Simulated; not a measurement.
`C=C(F)C(F)=C(F)F` + H₂O → `OC(F)=C(F)F` + `C=CF` at 600 K and 1 bar (formal hydrolysis of a C–C bond).

Computed with an electronic-structure code on PBE0-D4/def2-TZVP structures; ΔE is electronic, products minus reactants. CCSD(T)/CBS adds triple-zeta CCSD(T) − MP2 to the extrapolated MP2 energy (def2 sets, frozen cores). This one scheme is used for every species. One conformer a species, not always the lowest.

```json
{"species": "`C=C(F)C(F)=C(F)F`", "CCSD(T)/CBS energy (Eh)": "-552.49428", "H − E (kJ/mol)": "209.3", "S (J/(mol·K))": "456.5"}
{"species": "H₂O", "CCSD(T)/CBS energy (Eh)": "-76.37941", "H − E (kJ/mol)": "76.8", "S (J/(mol·K))": "212.8"}
{"species": "`OC(F)=C(F)F`", "CCSD(T)/CBS energy (Eh)": "-451.18678", "H − E (kJ/mol)": "138.4", "S (J/(mol·K))": "391.9"}
{"species": "`C=CF`", "CCSD(T)/CBS energy (Eh)": "-177.66469", "H − E (kJ/mol)": "146.9", "S (J/(mol·K))": "296.5"}
```

H − E and S are ideal-gas, rigid-rotor, harmonic terms from PBE0-D4/def2-TZVP, for one conformer and one mirror image of each species. 1 Eh = 2625.50 kJ/mol, R = 8.31446 J/(mol·K).

By hand: ΔE, ΔH, ΔS and ΔG.

ΔE = (-451.18678) + (-177.66469) − (-552.49428) − (-76.37941) = 0.02222 Eh = 58.3 kJ/mol. Δ(H − E) = 138.4 + 146.9 − 209.3 − 76.8 = -0.8, so ΔH = 57.5 kJ/mol. ΔS = 391.9 + 296.5 − 456.5 − 212.8 = 19.1 J/(mol·K). ΔG = 57.5 − 600 × (19.1)/1000 = 46.0 kJ/mol.

By hand: the equilibrium constant, and the temperature at which ΔG would vanish if ΔH and ΔS stayed fixed.

log₁₀ K = −ΔG/(RT ln 10) = -4.0. ΔG = 0 at ΔH/ΔS = 3010 K, far beyond where these terms or the molecules hold.

ΔH outweighs TΔS. A doubt of 5 kJ/mol in ΔE shifts log₁₀ K by 0.4 here. Other conformers and mirror images would add mixing entropy, several J/(mol·K) or more a flexible species. These are equilibria of isolated gas molecules and say nothing of rates. Largest T1 diagnostic: 0.013 (customary marks: 0.02 for closed shells, 0.045 for open ones).

Wall times of runs on species here (3 to 10 atoms): PBE0-D4/def2-TZVP relaxation (4 runs), 0.8 to 33 s each; PBE0-D4/def2-TZVP vibrational analysis (4 runs), 0.8 s to 2.2 min each. They ran on 2 to 8 threads of Arm Neoverse V1 (where recorded). Some hosts were shared with other jobs. The program was a development build.
